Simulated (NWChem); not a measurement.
## Setting up C2H3FOSi (SMILES O=C=C(F)[SiH3]) in NWChem

C2H3FOSi has 8 atoms, charge 0, and is taken as a singlet. As SMILES, `O=C=C(F)[SiH3]`. Geometry: relaxed at GFN2-xTB.

| atom | x (Å) | y (Å) | z (Å) |
| --- | --- | --- | --- |
| O | 0.2518 | -2.0958 | 1.6615 |
| C | 0.6223 | -1.3316 | 0.8626 |
| C | 0.7851 | -0.3870 | -0.0056 |
| F | 1.9460 | -0.1560 | -0.6792 |
| Si | -0.6653 | 0.7888 | -0.3867 |
| H | -1.0229 | 1.5192 | 0.8292 |
| H | -0.1151 | 1.6607 | -1.4183 |
| H | -1.8019 | 0.0017 | -0.8635 |

Settings wanted:

```yaml
task: gradient
method: DFT
functional: B3LYP
basis_set: 6-31G*
integral_approximation: none
reference: RKS
integration_grid: xfine
SCF_convergence_threshold: 1e-08
iteration_cap: 100
symmetry: none
module: dft
d_and_f_functions: spherical
```

Question: Write the NWChem 7.3.0 input and the command.

Answer: This one ran through:

m1.nw:
```
start m1
title "C2H3FOSi gradient"
memory total 2200 mb
charge 0

geometry units angstroms noautosym nocenter noautoz
 O      0.251770    -2.095800     1.661470
 C      0.622330    -1.331570     0.862560
 C      0.785060    -0.386980    -0.005580
 F      1.946030    -0.156040    -0.679190
 Si    -0.665340     0.788820    -0.386730
 H     -1.022920     1.519180     0.829190
 H     -0.115060     1.660710    -1.418260
 H     -1.801860     0.001680    -0.863470
end

basis spherical bse
 O library 6-31G*
 C library 6-31G*
 F library 6-31G*
 Si library 6-31G*
 H library 6-31G*
end

dft
 xc b3lyp
 mult 1
 grid xfine
 convergence energy 1e-08
 iterations 100
 mulliken
 print low
end

task dft gradient
```

```bash
$ nwchem m1.nw > m1.out
```

Calculated total energy: -542.49197 Eh, largest force 2.206 eV/Å. The shape is far from stationary at this level.

Cost: the NWChem run behind this (8 atoms in its input) took 27 s on one thread of Intel Xeon 6975P-C (Granite Rapids). The host was shared with other jobs.
